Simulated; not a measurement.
Results of a calculation; reference values are marked as such.
Sc5+, configuration [Ne] 3s2 3p4.

Code: a radial shooting solver on a logarithmic mesh with Libxc functionals. Model: Dirac Kohn-Sham, PBE, spin-unpolarised, spherical densities, finite nucleus; open shells fill j = l - 1/2 first; Fermi nuclear charge, rms radius 3.5459 fm.

Energy parts (eV):
total: -20579.947
kinetic: 20766.930
electron-nucleus: -47670.972
Hartree: 7320.120
exchange-correlation: -996.025

Orbitals (lengths in bohr, moments of r in powers of bohr; <r^-3> diverges for s and p1/2):
\begin{tabular}{lrrrrrrr}
orbital & occ. & eigenvalue (eV) & <r> & <r^4> & <r^2> & <r^-3> & small-component weight \\ \hline
1s1/2 & 2 & -4479.875 & 0.07304 & 0.0001326 & 0.007175 & - & 5.65e-03 \\
2s1/2 & 2 & -555.2957 & 0.3426 & 0.03405 & 0.1389 & - & 9.69e-04 \\
2p1/2 & 2 & -472.6595 & 0.3050 & 0.02732 & 0.1149 & - & 9.48e-04 \\
2p3/2 & 4 & -467.9942 & 0.3076 & 0.02811 & 0.1168 & 221.0 & 9.38e-04 \\
3s1/2 & 2 & -125.8500 & 1.009 & 2.085 & 1.163 & - & 2.23e-04 \\
3p1/2 & 2 & -103.6004 & 1.050 & 2.630 & 1.278 & - & 2.00e-04 \\
3p3/2 & 2 & -102.9674 & 1.056 & 2.682 & 1.291 & 30.15 & 1.99e-04 \\
\end{tabular}

The highest occupied level is 3p3/2 at -102.97 eV. The electron density at the nucleus is 7271 e/bohr^3. Summed over all electrons, <r^2> = 8.452 bohr^2, which gives a Langevin (diamagnetic) susceptibility term of -6.69 x 10^-6 cm^3/mol. For comparison, the ionisation energy in NIST's Atomic Spectra Database is 110.68 eV (semi-empirical). In exact Kohn-Sham theory the highest level is minus the ionisation energy, but local and semilocal functionals leave it too shallow, through self-interaction and a potential that decays too fast; potentials with the right tail come closer.

Beside tabulated values, note that spin-unpolarised runs miss the spin-polarisation part of the exchange energy of open shells.

Timing: the calculation behind this needed 0.06 s (wall time) on one thread (processor not recorded).
